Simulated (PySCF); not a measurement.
**Radial density of Po⁷⁴⁺ (polonium, charge +74)**

BHandHLYP, [Ne], closed-shell 1S. Calculation: PySCF 2.14, in an uncontracted even-tempered set (17 s from 57 bohr⁻², ratio 2.2; 10 p from 74 bohr⁻², ratio 2.2; 5 d from 290 bohr⁻², ratio 2.4; 5 f from 430 bohr⁻², ratio 2.4; 4 g from 650 bohr⁻², ratio 2.4); the non-relativistic Hamiltonian (point nucleus).

```json
{"r (bohr)": "0.000309", "4πr²ρ (e/bohr)": "0.4745"}
{"r (bohr)": "0.000520", "4πr²ρ (e/bohr)": "1.296"}
{"r (bohr)": "0.000875", "4πr²ρ (e/bohr)": "3.454"}
{"r (bohr)": "0.00147", "4πr²ρ (e/bohr)": "8.840"}
{"r (bohr)": "0.00248", "4πr²ρ (e/bohr)": "21.13"}
{"r (bohr)": "0.00416", "4πr²ρ (e/bohr)": "45.06"}
{"r (bohr)": "0.00700", "4πr²ρ (e/bohr)": "79.50"}
{"r (bohr)": "0.0118", "4πr²ρ (e/bohr)": "103.8"}
{"r (bohr)": "0.0198", "4πr²ρ (e/bohr)": "94.40"}
{"r (bohr)": "0.0333", "4πr²ρ (e/bohr)": "95.60"}
{"r (bohr)": "0.0561", "4πr²ρ (e/bohr)": "120.1"}
{"r (bohr)": "0.0943", "4πr²ρ (e/bohr)": "52.45"}
{"r (bohr)": "0.159", "4πr²ρ (e/bohr)": "2.868"}
{"r (bohr)": "0.267", "4πr²ρ (e/bohr)": "0.005924"}
```

A non-relativistic calculation at this Z misses sizeable relativistic shifts. Spin-orbit coupling, which splits the p, d and f shells strongly at this Z, is absent.
